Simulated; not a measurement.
The structure below was handed to an optimiser as a first guess. [CH7Si2]+ (intended: bonds 2 C–H, 2 C–Si, 5 H–Si), torsions set: Si1-C2-Si3-H8 = 180 deg, H4-Si1-C2-Si3 = 90 deg.

```xyz
10

Si     1.4347     0.9102    -0.5305
C     -0.0961    -0.1150    -0.7071
Si    -1.0761    -0.6575     0.9491
H      2.7840     0.3704    -0.3869
H      1.3952     2.3674    -0.5299
H     -0.8282     0.4165    -1.3166
H      0.1379    -1.0320    -1.2581
H     -2.2092    -1.4386     0.4726
H     -1.4441     0.6012     1.5911
H     -0.0981    -1.4226     1.7164
```
Charge +1, spin multiplicity 1.

The numbers are results of PBE/def2-TZVP, restricted, not measurements.

After 8 energy evaluations the energy has fallen by 0.155 eV and the intended bonds are there. The end point (Cs): first-order saddle, 86i cm⁻¹. The set torsions now read 179, 86°. The lowest imaginary mode moves mainly H8, H9, H10. The symmetry of the start probably held the run here.
Followed downhill from there, the structure relaxes by a further 0.58 eV and now it rearranges. Newly counted as bonds: Si1–Si3 (3.01 → 2.50 Å), Si1–H10 (3.33 → 1.70 Å). The end point (C2v): minimum.

Final geometry:
Bonds (Å): Si1–C2 1.870, Si1–Si3 2.501, Si1–H4 1.482, Si1–H5 1.482, Si1–H10 1.697, C2–Si3 1.870, C2–H6 1.096, C2–H7 1.096, Si3–H8 1.482, Si3–H9 1.482, Si3–H10 1.697; angles (°): C2–Si1–Si3 48.0, C2–Si1–H4 118.6, C2–Si1–H5 118.6, C2–Si1–H10 90.6, Si3–Si1–H4 115.6, Si3–Si1–H5 115.5, Si3–Si1–H10 42.5, H4–Si1–H5 119.8, H4–Si1–H10 98.3, H5–Si1–H10 98.2, Si1–C2–Si3 84.0, Si1–C2–H6 114.8, Si1–C2–H7 114.8, Si3–C2–H6 114.8, Si3–C2–H7 114.8, H6–C2–H7 111.3, Si1–Si3–C2 48.0, Si1–Si3–H8 115.5, Si1–Si3–H9 115.4, Si1–Si3–H10 42.5, C2–Si3–H8 118.6, C2–Si3–H9 118.6, C2–Si3–H10 90.6, H8–Si3–H9 119.8, H8–Si3–H10 98.3, H9–Si3–H10 98.2, Si1–H10–Si3 94.9.

Bonds are judged by distance (1.2 times the sum of covalent radii, 1.32 for bridging hydrogen, 1.5 where pieces are held stiffly; atoms across a flat four-ring of two O, N, S or halogen bridges, and doubly bridged s-block atoms, are not joined).
